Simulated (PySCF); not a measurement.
A side-by-side comparison of computed properties.

First species: C₃H₅Ga.
SMILES: `CC#[C][GaH2]`

Second species: C2H12BNO2Si2.
Atom-mapped SMILES: `[CH3:1][O:2][B:3]([O:4][CH3:5])[Si@H:6]([NH2:7])[SiH3:8]` (hydrogens: H9, H10, H11 on C1; H12, H13, H14 on C5; H15 on Si6; H16, H17 on N7; H18, H19, H20 on Si8)

Cartesian coordinates in Å at the PBE0-D3(BJ)/def2-SVP level; atoms count from 1:
```
atom  x, y, z in Å
C1    -1.843    2.389    0.631
O2    -0.783    1.495    0.886
B3    -0.695    0.285    0.278
O4    -1.653   -0.074   -0.613
C5    -1.628   -1.279   -1.329
Si6    0.957   -0.791    0.776
N7     1.657    0.036    2.133
Si8    2.399   -0.930   -1.087
H9    -1.487    3.412    0.821
H10   -2.199    2.312   -0.408
H11   -2.691    2.183    1.304
H12   -0.928   -2.011   -0.891
H13   -2.635   -1.722   -1.327
H14   -1.331   -1.096   -2.374
H15    0.633   -2.222    1.112
H16    1.357    0.996    2.268
H17    2.621   -0.100    2.412
H18    2.709    0.434   -1.628
H19    1.790   -1.730   -2.201
H20    3.705   -1.575   -0.731
```

Levels: CAM-B3LYP/def2-SVPD for dipole moment, HOMO energy, LUMO energy, HOMO–LUMO gap, static isotropic polarisability and electronic spatial extent ⟨r²⟩ about the centre of nuclear charge; TDDFT CAM-B3LYP/def2-SVPD for lowest singlet excitation; TDA CAM-B3LYP/def2-SVPD for lowest triplet excitation (Tamm–Dancoff); ΔSCF CAM-B3LYP/def2-SVPD for vertical ionisation energy; PBE0-D3(BJ)/def2-SVP for rotational constant A and rotational constant C. Geometries: PBE0-D3(BJ)/def2-SVP. Each species is one conformer at its optimised geometry, gas phase, non-relativistic unless stated. Electronic properties by PySCF.

Dipoles, sizes and rotational constants follow the conformer. The torsions of the flexible species, by atom-mapped SMILES:
- `[CH3:1][O:2][B:3]([O:4][CH3:5])[Si@H:6]([NH2:7])[SiH3:8]`: C1–O2–B3–O4 1°, O2–B3–O4–C5 178°, O2–B3–Si6–N7 11°, H–N7–Si6–B3 -18°, H–N7–Si6–B3 -161°

(1) Which has the higher static isotropic polarisability?

(2) Which of the two has the higher LUMO energy, and by how much?

(3) Which of the two has the higher vertical ionisation energy, and by how much?

(4) Which of the two has the higher rotational constant C, and by how much?

(5) Which has the higher T1 energy?

(6) Which of the two has the higher HOMO energy, and by how much?

(7) Which of the two has the higher ⟨r²⟩, and by how much?

(8) Which has the higher HOMO–LUMO gap?

## Answers

(1) The second: 114.7 au against 66.9 au, a difference of 47.8 au.

(2) The second: 0.76 eV against -0.85 eV, a difference of 1.61 eV.

(3) The first: 9.59 eV against 8.74 eV, a difference of 0.85 eV.

(4) The first: 1.472 GHz against 0.689 GHz, a difference of 0.783 GHz.

(5) The second: 5.10 eV against 4.11 eV, a difference of 0.99 eV.

(6) The second: -8.07 eV against -8.72 eV, a difference of 0.65 eV.

(7) The second: 1810 bohr² against 774 bohr², a difference of 1036 bohr².

(8) The second: 8.83 eV against 7.87 eV, a difference of 0.96 eV.

On the first: The dipole matches unit charges of opposite sign 0.29 Å apart (1 e·Å = 4.8032 D). The principal polarisabilities are 46.7, 55.8 and 98.2 au; their mean is the isotropic value. Relativistic effects, spin–orbit coupling among them, are left out although an element past zinc is present.

On the second: The dipole matches unit charges of opposite sign 0.29 Å apart (1 e·Å = 4.8032 D). The ΔSCF ionisation energy exceeds −ε(HOMO) by 0.67 eV with CAM-B3LYP.

Wall-clock times with 9 to 20 atoms in the input: PBE0-D3(BJ)/def2-SVP geometry optimisation (2 runs), 25 s to 3 min each; TDDFT CAM-B3LYP/def2-SVPD (2 runs), 49 s to 3.5 min each. They ran on one thread of Arm Neoverse V2. The times give a sense of scale, and aren't a controlled comparison. The hosts were shared, so the times are rough.
